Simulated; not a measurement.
Nudged elastic band run: AlClFH₄N₂

Input file:

```yaml
crystal:
  periodic: [false, false, false]
  atoms:
    - { symbol: Al, position_ang: [-0.021481, 0.088509, -0.15565] }
    - { symbol: F, position_ang: [-0.056971, 0.304636, 1.475524] }
    - { symbol: "N", position_ang: [1.55036, 0.094646, -0.956549] }
    - { symbol: H, position_ang: [1.704563, -0.028079, -1.934788] }
    - { symbol: H, position_ang: [2.419999, 0.226321, -0.484626] }
    - { symbol: "N", position_ang: [-1.557897, -0.138534, -0.992448] }
    - { symbol: H, position_ang: [-2.446126, -0.153176, -0.537133] }
    - { symbol: H, position_ang: [-1.67119, -0.272157, -1.974741] }
    - { symbol: Cl, position_ang: [0.078745, -0.122167, 4.420411] }
magnetization:
  spin_polarized: true
  initial_magnetization: 1
basis:
  gaussian: { orbitals: "6-31G*" }
hamiltonian:
  xc: hf
neb:
  order_check: false
  images: 7
  f_tol: 0.03
  max_iterations: 60
  final_atoms:
    - { symbol: Al, position_ang: [0.09772022, -0.94217389, -0.86438145] }
    - { symbol: F, position_ang: [0.27785087, -0.56783147, 2.45447886] }
    - { symbol: "N", position_ang: [1.55772767, 0.00536192, -1.25515543] }
    - { symbol: H, position_ang: [2.46901201, -0.38356303, -1.3733217] }
    - { symbol: H, position_ang: [1.59339482, 0.99916702, -1.35366679] }
    - { symbol: "N", position_ang: [-1.44165767, -0.05815689, -0.68004126] }
    - { symbol: H, position_ang: [-2.32101983, -0.48754345, -0.48501508] }
    - { symbol: H, position_ang: [-1.554757, 0.93031537, -0.77306066] }
    - { symbol: Cl, position_ang: [-0.67826909, 0.50442342, 3.19016351] }
  initial_path:
    images:
      - { positions_ang: [[-0.021481, 0.088509, -0.15565], [-0.056971, 0.304636, 1.475524], [1.55036, 0.094646, -0.956549], [1.704563, -0.028079, -1.934788], [2.419999, 0.226321, -0.484626], [-1.557897, -0.138534, -0.992448], [-2.446126, -0.153176, -0.537133], [-1.67119, -0.272157, -1.974741], [0.078745, -0.122167, 4.420411]] }
      - { positions_ang: [[-0.01615451, 0.06676878, -0.1167399], [-0.04344303, 0.23479207, 1.59160391], [1.57867137, 0.07559591, -0.95690842], [1.81499127, -0.2446324, -1.75058621], [2.33988211, 0.40486916, -0.67518841], [-1.58374754, -0.11360479, -0.9848078], [-2.41364211, -0.33121907, -0.61637041], [-1.73427696, -0.01276072, -1.88123787], [0.05772138, -0.07980993, 4.25023511]] }
      - { positions_ang: [[-0.01082801, 0.04502855, -0.07782979], [-0.02991505, 0.16494814, 1.70768382], [1.60698275, 0.05654583, -0.95726784], [1.92541955, -0.4611858, -1.56638443], [2.25976522, 0.58341731, -0.86575082], [-1.60959807, -0.08867558, -0.97716761], [-2.38115821, -0.50926215, -0.69560782], [-1.79736392, 0.24663555, -1.78773474], [0.03669776, -0.03745286, 4.08005923]] }
      - { positions_ang: [[-0.00550152, 0.02328833, -0.03891969], [-0.01638708, 0.09510421, 1.82376373], [1.63529412, 0.03749574, -0.95762726], [2.03584782, -0.6777392, -1.38218264], [2.17964833, 0.76196547, -1.05631323], [-1.63544861, -0.06374637, -0.96952741], [-2.34867432, -0.68730522, -0.77484522], [-1.86045088, 0.50603183, -1.69423161], [0.01567414, 0.0049042, 3.90988334]] }
      - { positions_ang: [[-0.00017503, 0.00154811, -9.58e-06], [-0.0028591, 0.02526028, 1.93984364], [1.6636055, 0.01844565, -0.95798668], [2.14627609, -0.89429259, -1.19798085], [2.09953144, 0.94051363, -1.24687564], [-1.66129915, -0.03881716, -0.96188722], [-2.31619043, -0.86534829, -0.85408263], [-1.92353785, 0.7654281, -1.60072848], [-0.00534948, 0.04726127, 3.73970746]] }
      - { positions_ang: [[0.02429879, -0.23438239, -0.21610255], [0.06731839, -0.12301266, 2.06850244], [1.63713604, 0.01517472, -1.03227887], [2.22696007, -0.7666102, -1.24181607], [1.97299728, 0.95517698, -1.27357343], [-1.60638878, -0.04365209, -0.89142573], [-2.31739778, -0.77089708, -0.76181574], [-1.83134263, 0.80664992, -1.39381152], [-0.17357938, 0.16155181, 3.60232147]] }
      - { positions_ang: [[0.0487726, -0.47031289, -0.43219552], [0.13749589, -0.27128559, 2.19716125], [1.61066658, 0.01190379, -1.10657106], [2.30764405, -0.63892781, -1.28565128], [1.84646313, 0.96984033, -1.30027122], [-1.55147841, -0.04848703, -0.82096424], [-2.31860513, -0.67644587, -0.66954886], [-1.73914742, 0.84787174, -1.18689457], [-0.34180928, 0.27584235, 3.46493548]] }
      - { positions_ang: [[0.07324641, -0.70624339, -0.64828848], [0.20767338, -0.41955853, 2.32582005], [1.58419712, 0.00863285, -1.18086325], [2.38832803, -0.51124542, -1.32948649], [1.71992897, 0.98450368, -1.32696901], [-1.49656804, -0.05332196, -0.75050275], [-2.31981248, -0.58199466, -0.57728197], [-1.64695221, 0.88909355, -0.97997761], [-0.51003919, 0.39013288, 3.3275495]] }
      - { positions_ang: [[0.09772022, -0.94217389, -0.86438145], [0.27785087, -0.56783147, 2.45447886], [1.55772767, 0.00536192, -1.25515543], [2.46901201, -0.38356303, -1.3733217], [1.59339482, 0.99916702, -1.35366679], [-1.44165767, -0.05815689, -0.68004126], [-2.32101983, -0.48754345, -0.48501508], [-1.554757, 0.93031537, -0.77306066], [-0.67826909, 0.50442342, 3.19016351]] }
```

Launched with:

```bash
$ dft run input.yaml --threads 2 --pin off --max-ram 3072MiB --backend cpu --events-out ev --progress --plain --runs-dir out
```

Output, in part (warnings, iteration lines):

```
NEB end point (image 0): max|allowed force component| = 1.342e-2 eV/Å (the criterion of neb.relax_end_points is 1.000e-2)
NEB end point (image 8): max|allowed force component| = 4.313e-3 eV/Å (the criterion of neb.relax_end_points is 1.000e-2)
NEB iter   1: max|band force component| = 1.394e1 eV/Å  barrier→ = 6.4342 eV  barrier← = 1.3276 eV  Δτ_max = 0.2000 Å  (1368 SCF iters)
NEB iter   2: max|band force component| = 3.766e0 eV/Å  barrier→ = 5.6815 eV  barrier← = 0.5749 eV  Δτ_max = 0.1993 Å  (471 SCF iters)
NEB iter   3: max|band force component| = 1.827e0 eV/Å  barrier→ = 5.4151 eV  barrier← = 0.3085 eV  Δτ_max = 0.1946 Å  (532 SCF iters)
NEB iter   4: max|band force component| = 1.403e0 eV/Å  barrier→ = 5.2878 eV  barrier← = 0.1812 eV  Δτ_max = 0.2000 Å  (535 SCF iters)
NEB iter   5: max|band force component| = 9.719e-1 eV/Å  barrier→ = 5.2299 eV  barrier← = 0.1233 eV  Δτ_max = 0.1984 Å  (533 SCF iters)
NEB iter   6: max|band force component| = 6.593e-1 eV/Å  barrier→ = 5.2324 eV  barrier← = 0.1258 eV  Δτ_max = 0.2000 Å  (521 SCF iters)
NEB iter   7: max|band force component| = 7.389e-1 eV/Å  barrier→ = 5.2590 eV  barrier← = 0.1524 eV  Δτ_max = 0.0999 Å  (462 SCF iters)
NEB iter   8: max|band force component| = 7.192e-1 eV/Å  barrier→ = 5.2373 eV  barrier← = 0.1307 eV  Δτ_max = 0.0985 Å  (456 SCF iters)
NEB iter   9: max|band force component| = 4.210e-1 eV/Å  barrier→ = 5.2167 eV  barrier← = 0.1101 eV  CI = image 5  Δτ_max = 0.0999 Å  (530 SCF iters)
NEB iter  10: max|band force component| = 1.900e-1 eV/Å  barrier→ = 5.2248 eV  barrier← = 0.1182 eV  CI = image 5  Δτ_max = 0.1987 Å  (514 SCF iters)
NEB iter  11: max|band force component| = 3.032e-1 eV/Å  barrier→ = 5.2200 eV  barrier← = 0.1134 eV  CI = image 5  Δτ_max = 0.0963 Å  (520 SCF iters)
NEB iter  12: max|band force component| = 4.201e-1 eV/Å  barrier→ = 5.2198 eV  barrier← = 0.1132 eV  CI = image 5  Δτ_max = 0.2000 Å  (494 SCF iters)
NEB iter  13: max|band force component| = 4.520e-1 eV/Å  barrier→ = 5.2213 eV  barrier← = 0.1147 eV  CI = image 5  Δτ_max = 0.0998 Å  (512 SCF iters)
NEB iter  14: max|band force component| = 4.897e-1 eV/Å  barrier→ = 5.2201 eV  barrier← = 0.1135 eV  CI = image 5  Δτ_max = 0.0999 Å  (589 SCF iters)
NEB iter  15: max|band force component| = 6.302e-1 eV/Å  barrier→ = 5.2336 eV  barrier← = 0.1270 eV  CI = image 5  Δτ_max = 0.0997 Å  (565 SCF iters)
NEB iter  16: max|band force component| = 5.659e-1 eV/Å  barrier→ = 5.2299 eV  barrier← = 0.1233 eV  CI = image 5  Δτ_max = 0.1974 Å  (536 SCF iters)
NEB iter  17: max|band force component| = 5.677e-1 eV/Å  barrier→ = 5.2242 eV  barrier← = 0.1176 eV  CI = image 5  Δτ_max = 0.1996 Å  (539 SCF iters)
NEB iter  18: max|band force component| = 6.041e-1 eV/Å  barrier→ = 5.2366 eV  barrier← = 0.1300 eV  CI = image 5  Δτ_max = 0.1962 Å  (536 SCF iters)
NEB iter  19: max|band force component| = 5.844e-1 eV/Å  barrier→ = 5.2293 eV  barrier← = 0.1227 eV  CI = image 5  Δτ_max = 0.1990 Å  (542 SCF iters)
NEB iter  20: max|band force component| = 5.812e-1 eV/Å  barrier→ = 5.2344 eV  barrier← = 0.1278 eV  CI = image 5  Δτ_max = 0.1929 Å  (513 SCF iters)
NEB iter  21: max|band force component| = 7.300e-1 eV/Å  barrier→ = 5.2871 eV  barrier← = 0.1805 eV  CI = image 5  Δτ_max = 0.1976 Å  (542 SCF iters)
NEB iter  22: max|band force component| = 6.977e-1 eV/Å  barrier→ = 5.2744 eV  barrier← = 0.1678 eV  CI = image 5  Δτ_max = 0.2000 Å  (529 SCF iters)
NEB iter  23: max|band force component| = 6.861e-1 eV/Å  barrier→ = 5.2708 eV  barrier← = 0.1642 eV  CI = image 5  Δτ_max = 0.2000 Å  (500 SCF iters)
NEB iter  24: max|band force component| = 6.504e-1 eV/Å  barrier→ = 5.2654 eV  barrier← = 0.1588 eV  CI = image 5  Δτ_max = 0.2000 Å  (549 SCF iters)
NEB iter  25: max|band force component| = 9.246e-1 eV/Å  barrier→ = 5.2728 eV  barrier← = 0.1662 eV  CI = image 5  Δτ_max = 0.2000 Å  (481 SCF iters)
NEB iter  26: max|band force component| = 8.719e-1 eV/Å  barrier→ = 5.2664 eV  barrier← = 0.1598 eV  CI = image 5  Δτ_max = 0.2000 Å  (504 SCF iters)
NEB iter  27: max|band force component| = 1.058e0 eV/Å  barrier→ = 5.2765 eV  barrier← = 0.1698 eV  CI = image 5  Δτ_max = 0.1995 Å  (483 SCF iters)
NEB iter  28: max|band force component| = 1.392e0 eV/Å  barrier→ = 5.3388 eV  barrier← = 0.2322 eV  CI = image 5  Δτ_max = 0.1999 Å  (533 SCF iters)
NEB iter  29: max|band force component| = 1.507e0 eV/Å  barrier→ = 5.4378 eV  barrier← = 0.3312 eV  CI = image 5  Δτ_max = 0.1996 Å  (503 SCF iters)
NEB iter  30: max|band force component| = 1.338e0 eV/Å  barrier→ = 5.3995 eV  barrier← = 0.2929 eV  CI = image 5  Δτ_max = 0.1965 Å  (539 SCF iters)
NEB iter  31: max|band force component| = 7.625e-1 eV/Å  barrier→ = 5.3940 eV  barrier← = 0.2874 eV  CI = image 5  Δτ_max = 0.0695 Å  (539 SCF iters)
NEB iter  32: max|band force component| = 9.076e-1 eV/Å  barrier→ = 5.3959 eV  barrier← = 0.2893 eV  CI = image 5  Δτ_max = 0.1989 Å  (516 SCF iters)
NEB iter  33: max|band force component| = 1.287e0 eV/Å  barrier→ = 5.5759 eV  barrier← = 0.4693 eV  CI = image 5  Δτ_max = 0.2000 Å  (501 SCF iters)
NEB iter  34: max|band force component| = 1.777e0 eV/Å  barrier→ = 5.8064 eV  barrier← = 0.6997 eV  CI = image 5  Δτ_max = 0.1975 Å  (474 SCF iters)
NEB iter  35: max|band force component| = 1.708e0 eV/Å  barrier→ = 5.7860 eV  barrier← = 0.6794 eV  CI = image 5  Δτ_max = 0.1934 Å  (545 SCF iters)
NEB iter  36: max|band force component| = 1.557e0 eV/Å  barrier→ = 5.7713 eV  barrier← = 0.6647 eV  CI = image 5  Δτ_max = 0.1928 Å  (502 SCF iters)
NEB iter  37: max|band force component| = 1.180e0 eV/Å  barrier→ = 5.7472 eV  barrier← = 0.6406 eV  CI = image 5  Δτ_max = 0.1949 Å  (495 SCF iters)
NEB iter  38: max|band force component| = 1.180e0 eV/Å  barrier→ = 5.7847 eV  barrier← = 0.6781 eV  CI = image 5  Δτ_max = 0.1951 Å  (528 SCF iters)
NEB iter  39: max|band force component| = 1.172e0 eV/Å  barrier→ = 5.7841 eV  barrier← = 0.6775 eV  CI = image 5  Δτ_max = 0.1964 Å  (471 SCF iters)
NEB iter  40: max|band force component| = 1.358e0 eV/Å  barrier→ = 5.7817 eV  barrier← = 0.6751 eV  CI = image 5  Δτ_max = 0.1961 Å  (439 SCF iters)
NEB iter  41: max|band force component| = 1.896e0 eV/Å  barrier→ = 5.9321 eV  barrier← = 0.8255 eV  CI = image 5  Δτ_max = 0.1008 Å  (520 SCF iters)
NEB iter  42: max|band force component| = 2.217e0 eV/Å  barrier→ = 6.0075 eV  barrier← = 0.9009 eV  CI = image 5  Δτ_max = 0.1906 Å  (496 SCF iters)
NEB iter  43: max|band force component| = 2.311e0 eV/Å  barrier→ = 5.9655 eV  barrier← = 0.8589 eV  CI = image 5  Δτ_max = 0.1966 Å  (489 SCF iters)
NEB iter  44: max|band force component| = 2.358e0 eV/Å  barrier→ = 6.1218 eV  barrier← = 1.0152 eV  CI = image 5  Δτ_max = 0.2000 Å  (470 SCF iters)
NEB iter  45: max|band force component| = 2.477e0 eV/Å  barrier→ = 6.0819 eV  barrier← = 0.9753 eV  CI = image 5  Δτ_max = 0.2000 Å  (493 SCF iters)
NEB iter  46: max|band force component| = 3.191e0 eV/Å  barrier→ = 6.3372 eV  barrier← = 1.2305 eV  CI = image 5  Δτ_max = 0.2000 Å  (590 SCF iters)
NEB iter  47: max|band force component| = 3.935e0 eV/Å  barrier→ = 6.6459 eV  barrier← = 1.5393 eV  CI = image 5  Δτ_max = 0.1983 Å  (572 SCF iters)
NEB iter  48: max|band force component| = 3.887e0 eV/Å  barrier→ = 6.8822 eV  barrier← = 1.7756 eV  CI = image 5  Δτ_max = 0.1986 Å  (561 SCF iters)
NEB iter  49: max|band force component| = 3.598e0 eV/Å  barrier→ = 7.0009 eV  barrier← = 1.8943 eV  CI = image 5  Δτ_max = 0.1957 Å  (545 SCF iters)
NEB iter  50: max|band force component| = 3.187e0 eV/Å  barrier→ = 7.0086 eV  barrier← = 1.9020 eV  CI = image 5  Δτ_max = 0.1964 Å  (496 SCF iters)
NEB iter  51: max|band force component| = 3.154e0 eV/Å  barrier→ = 7.0056 eV  barrier← = 1.8990 eV  CI = image 5  Δτ_max = 0.1954 Å  (537 SCF iters)
NEB iter  52: max|band force component| = 3.441e0 eV/Å  barrier→ = 6.9134 eV  barrier← = 1.8068 eV  CI = image 5  Δτ_max = 0.1974 Å  (486 SCF iters)
NEB iter  53: max|band force component| = 3.337e0 eV/Å  barrier→ = 6.9155 eV  barrier← = 1.8089 eV  CI = image 5  Δτ_max = 0.1972 Å  (499 SCF iters)
NEB iter  54: max|band force component| = 3.212e0 eV/Å  barrier→ = 6.7684 eV  barrier← = 1.6618 eV  CI = image 5  Δτ_max = 0.1766 Å  (543 SCF iters)
NEB iter  55: max|band force component| = 4.243e0 eV/Å  barrier→ = 7.6098 eV  barrier← = 2.5032 eV  CI = image 5  Δτ_max = 0.0903 Å  (523 SCF iters)
NEB iter  56: max|band force component| = 3.909e0 eV/Å  barrier→ = 7.4069 eV  barrier← = 2.3003 eV  CI = image 5  Δτ_max = 0.1812 Å  (535 SCF iters)
NEB iter  57: max|band force component| = 8.062e0 eV/Å  barrier→ = 6.5314 eV  barrier← = 1.4248 eV  CI = image 5  Δτ_max = 0.0905 Å  (545 SCF iters)
NEB iter  58: max|band force component| = 8.371e0 eV/Å  barrier→ = 6.5755 eV  barrier← = 1.4689 eV  CI = image 5  Δτ_max = 0.1768 Å  (450 SCF iters)
NEB iter  59: max|band force component| = 9.380e0 eV/Å  barrier→ = 7.3177 eV  barrier← = 2.2111 eV  CI = image 5  Δτ_max = 0.1775 Å  (474 SCF iters)
NEB iter  60: max|band force component| = 8.156e0 eV/Å  barrier→ = 6.4496 eV  barrier← = 1.3430 eV  CI = image 5  Δτ_max = 0.1969 Å  (443 SCF iters)
Error: NEB band did not converge after 60 iterations: max|band force component| = 8.16e0 eV/Å (threshold 3.0e-2); raise `neb.max_iterations` in a new run, which can start from the last band evaluated (`neb.initial_path`, with `crystal.atoms` and `neb.final_atoms` set to its first and last images), …
```

The run ended unconverged. The band didn't meet its force threshold, so its energies are provisional: the largest band force was still 8.16 eV/Å, and over the last iterations the top moved between 6.45 and 7.32 eV. Neighbouring images lie up to 3.0 Å apart, so the band is torn or far too coarse.

Final band (atoms are numbered from 1 in the order of the input):

| image | path coordinate (Å) | energy (kJ/mol) | Al1–F2 (Å) | F2–Cl9 (Å) |
| --- | --- | --- | --- | --- |
| 0 | 0.00 | 0.0 | 1.65 | 2.98 |
| 1 | 2.49 | 1.1 | 1.65 | 3.14 |
| 2 | 4.97 | 0.1 | 1.65 | 2.99 |
| 3 | 7.46 | -0.5 | 1.65 | 2.97 |
| 4 | 9.94 | 0.1 | 1.65 | 2.99 |
| 5 | 12.43 | 622.3 | 2.09 | 1.74 |
| 6 | 15.40 | 493.8 | 3.66 | 1.61 |
| 7 | 18.37 | 495.0 | 3.94 | 1.61 |
| 8 | 21.34 | 492.7 | 3.34 | 1.61 |

Run time: 14 min on 2 threads of Arm Neoverse V1 (shared host), peak memory 0.3 GiB.
